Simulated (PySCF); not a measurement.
# TDDFT excited states: C7H11FO2

Compound: C7H11FO2.
SMILES with atom numbers: `[CH3:1][O:2][C@@H:3]1[CH2:4][C@H:5]([F:6])[CH2:7][C@@H:8]2[O:9][C@H:10]12` (hydrogens: H11, H12, H13 on C1; H14 on C3; H15, H16 on C4; H17 on C5; H18, H19 on C7; H20 on C8; H21 on C10)

Structure used (PBE0-D3(BJ)/def2-SVP), in Å, numbered top down from 1:
```xyz
21
C7H11FO2 angstrom
C      0.8710   -1.4245    1.2633
O      0.2306   -0.2026    1.0617
C     -0.6900   -0.1705    0.0051
C     -0.9939    1.2867   -0.2939
C     -2.0357    1.4017   -1.3851
F     -2.1888    2.7224   -1.7492
C     -3.3831    0.8459   -0.9571
C     -3.2605   -0.4392   -0.1725
O     -2.8732   -0.3064    1.1803
C     -1.9607   -0.9341    0.3093
H      1.6326   -1.2740    2.0412
H      1.3762   -1.7821    0.3435
H      0.1859   -2.2213    1.6091
H     -0.2387   -0.6448   -0.8959
H     -1.3570    1.7647    0.6289
H     -0.0703    1.7967   -0.6022
H     -1.6796    0.8599   -2.2820
H     -4.0283    0.6943   -1.8354
H     -3.8760    1.5982   -0.3195
H     -4.0544   -1.1802   -0.3361
H     -1.8470   -2.0156    0.4688
```

Method used: TDDFT PBE0/def2-SVPD, vertical, gas phase, core orbitals frozen in the response in PySCF.

What does the calculation give for the low-lying excited states?

```csv
state,λ (nm),E (eV),f,"main configurations (H = HOMO, L = LUMO)"
S1,177.8,6.97,0.026,H→L (92%)
S2,165.7,7.48,0.013,"H→L+1 (56%), H→L+2 (11%), H-1→L (11%)"
S3,161.9,7.66,0.0034,"H-1→L (36%), H→L+2 (25%), H→L+3 (20%)"
S4,161.6,7.67,0.0021,"H→L+2 (47%), H-1→L (21%), H→L+1 (14%)"
S5,157.6,7.87,0.0096,"H→L+3 (46%), H-1→L (26%), H→L+1 (15%)"
S6,153.5,8.08,0.010,"H→L+6 (28%), H-1→L+1 (18%), H-1→L+2 (14%)"
S7,151.7,8.17,0.0028,"H-1→L+1 (24%), H→L+5 (22%), H→L+6 (15%)"
S8,151.2,8.20,0.024,"H-2→L (54%), H→L+4 (16%)"
S9,149.7,8.28,0.0079,"H→L+6 (23%), H-2→L (18%), H→L+5 (17%)"
S10,149.0,8.32,0.0081,"H→L+4 (49%), H-1→L+1 (18%), H-1→L+3 (9%)"
```

Triplets (Tamm–Dancoff): T1 6.81 eV, H→L (87%); T2 7.26 eV, H→L+1 (28%), H→L+2 (21%), H→L+3 (18%); T3 7.44 eV, H-1→L (49%), H→L+1 (14%), H→L+3 (9%); T4 7.54 eV, H→L+2 (39%), H→L+3 (18%), H→L+1 (17%).

The lowest singlet lies at 6.97 eV (178 nm, vacuum ultraviolet) and is weak; its leading configuration is HOMO→LUMO (92%). The lowest level is also the most intense of those listed (f = 0.026). Löwdin shares by element: HOMO oxygen 59%, carbon 17% or more (atoms not listed hold the other 24%); LUMO carbon 19% or more, hydrogen 18% or more (atoms not listed hold the other 62%). Of the 10 states listed, 4 reach f = 0.01 and none stays under 0.0005. Orbital energies (eV): HOMO-3 -9.35, HOMO-2 -8.79, HOMO-1 -8.28, HOMO -7.60, LUMO 0.48, LUMO+1 0.98, LUMO+2 1.14. The oscillator strengths of these states sum to 0.107; summed over the whole spectrum of an exact calculation they would give the number of electrons, 78 (Thomas–Reiche–Kuhn). No computed singlet lies in the visible range (380 to 750 nm); the lowest, at 178 nm, stands 3.71 eV above its violet end (3.26 eV). The vertical ionisation energy (ΔSCF) is 9.47 eV, 1.14 eV above S10. The window holds the lowest 10 singlets.

One conformer stands for the species.

The TDDFT PBE0/def2-SVPD run behind this (21 atoms in its input) took 9.7 min (wall time) on one thread (processor not recorded).
